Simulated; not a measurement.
Computed with an electronic-structure code on PBE0-D4/def2-TZVP structures; ΔE is electronic, products minus reactants. CCSD(T)/CBS adds triple-zeta CCSD(T) − MP2 to the extrapolated MP2 energy (def2 sets, frozen cores). This one scheme is used for every species. DFT in def2-TZVPP. One conformer a species, not always the lowest.

Reaction (substitution at a C–F bond): `N/C(F)=C/[SiH3]` + NH₃ → `NC(N)=C[SiH3]` + H–F

| level | ΔE (kcal/mol) |
| --- | --- |
| PBE-D4 | -6.6 |
| B2PLYP | -5.6 |
| MP2/def2-TZVPP | -8.9 |
| CCSD/CBS(def2) | -7.5 |

Q: What does CCSD(T)/CBS give? (An estimate is asked.)

A: Computed: -8.0 kcal/mol. The listed levels differ from it by 1.4, 2.4, -0.9, 0.5 kcal/mol.

Largest T1 diagnostic among the species: 0.012.

In def2-TZVPP, CCSD(T) changes the Hartree–Fock value by −3.7 kcal/mol (the triples alone add −0.4 kcal/mol) and MP2 changes it by −5.6 kcal/mol. The D4 term adds −1.9 kcal/mol with B3LYP and −1.0 kcal/mol with PBE0; it sums over pairs of atoms, weighted by their polarisabilities, and B3LYP, whose exchange is more repulsive, gets the larger term. From PBE to PBE0 (25 % exact exchange), in def2-TZVPP and without D4, ΔE moves by −0.9 kcal/mol.

B3LYP here is the variant with VWN-RPA as its local correlation; programs differ in this.

CCSD(T)/CBS has its own doubt, a few kJ/mol and more with outer-core shells, so smaller differences from it don't rank the levels.

Wall-clock times of runs on species here (2 to 13 atoms): PBE0-D4/def2-TZVPP single point (4 runs), 0.15 to 3.3 s each; PBE-D4/def2-TZVPP single point (4 runs), 0.2 to 3.3 s each; PBE0-D4/def2-TZVP relaxation (4 runs), 0.76 to 41 s each; CCSD(T)/def2-TZVPP single point (4 runs), 0.25 s to 4.1 min each. They ran on 2 to 4 threads of AMD EPYC 7R13 or Arm Neoverse V1 (where recorded). Some hosts were shared, so the times are rough. The program was a development build.
